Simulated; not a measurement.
arsenic atom (As), quartet; WB97X/STO-3G.

This input is right and runs as meant.

Input for the program:
Input:
```yaml
crystal:
  periodic: [false, false, false]
  atoms:
    - {symbol: As, position_ang: [0.00000000, 0.00000000, 0.00000000]}
basis:
  gaussian:
    orbitals: STO-3G
hamiltonian:
  xc: {name: wB97X}
magnetization: {spin_polarized: true, initial_magnetization: 3}
```

It converges to -2210.54946 Eh.

Edit:
```diff
   xc: {name: wB97X}
+total_charge: 1
 magnetization: {spin_polarized: true, initial_magnetization: 3}
```

Task: What happens when this is run?

Result: The charge was typed as 1. The program stops before any SCF cycle: `Error: a molecule whose nuclei and cores have a total charge of 33 cannot have a net charge of 1 together with 3 unpaired electrons`.

Edit:
```diff
   xc: {name: wB97X}
-magnetization: {spin_polarized: true, initial_magnetization: 3}
```

Task: What does the program do after this edit?

Result: The magnetization block was left out for an open shell. The run ends without an error, but with the wrong result: -2210.46329 Eh against -2210.54946 Eh for the correct input (54.08 kcal/mol). Signs: <S^2> 0.75 in place of 3.75.

Edit:
Input:
```diff
   gaussian:
-    orbitals: STO-3G
+  orbitals: STO-3G
 hamiltonian:
```

Task: What happens when this is run?

Result: The block under gaussian lost its indent. The program stops before any SCF cycle: `Error: YAML parse error: error: line 6 column 11: 'gaussian:' is empty; name the basis at 'orbitals', or remove the key`.

Edit:
```diff
 magnetization: {spin_polarized: true, initial_magnetization: 3}
+kpoints:
+  mp_grid: {grid: [1, 1, 1]}
```

Task: What happens when this is run?

Result: A plane-wave key was typed in a Gaussian-basis run. The program stops before any SCF cycle: `Error: invalid value for 'basis.gaussian': such a run doesn't read kpoints; remove what it names`.
